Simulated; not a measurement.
Starting geometry of a relaxation: C4H7F (intended: SMILES C/C=C(/C)F), flat 2D drawing taken as the geometry.

```xyz
12

C     -1.8791    -0.0381     0.0000
C     -0.5501     0.4750     0.0000
C      0.5587    -0.4195     0.0000
C      1.8878     0.0936     0.0000
F      0.3385    -1.8270     0.0000
H     -2.2790     0.9979     0.0000
H     -1.4792    -1.0741     0.0000
H     -2.9147    -0.4379     0.0000
H     -0.3821     1.5489     0.0000
H      2.2875    -0.9420     0.0000
H      1.4878     1.1296     0.0000
H      2.9238     0.4935     0.0000
```
Charge 0, spin multiplicity 1.

Level of theory: PBE0-D3(BJ)/def2-TZVP, restricted.

After 23 energy evaluations the energy has fallen by 293.4 kcal/mol and the intended bonds are there. The end point (Cs): minimum.

Final geometry:
Distances (Å): C1–C2 1.489, C1–H6 1.094, C1–H7 1.090, C1–H8 1.094, C2–C3 1.324, C2–H9 1.085, C3–C4 1.480, C3–F5 1.352, C4–H10 1.094, C4–H11 1.089, C4–H12 1.094; angles (°): C2–C1–H6 111.0, C2–C1–H7 111.4, C2–C1–H8 111.0, H6–C1–H7 108.2, H6–C1–H8 106.8, H7–C1–H8 108.2, C1–C2–C3 125.5, C1–C2–H9 118.4, C3–C2–H9 116.1, C2–C3–C4 128.5, C2–C3–F5 119.7, C4–C3–F5 111.8, C3–C4–H10 110.5, C3–C4–H11 110.5, C3–C4–H12 110.5, H10–C4–H11 108.9, H10–C4–H12 107.4, H11–C4–H12 108.9.

The run left the plane of its flat start without a push: numerical noise or an electronic solution of lower symmetry broke it. Bonds are judged by distance (1.2 times the sum of covalent radii, 1.32 for bridging hydrogen, 1.5 where pieces are held stiffly; atoms across a flat four-ring of two O, N, S or halogen bridges, and doubly bridged s-block atoms, are not joined).
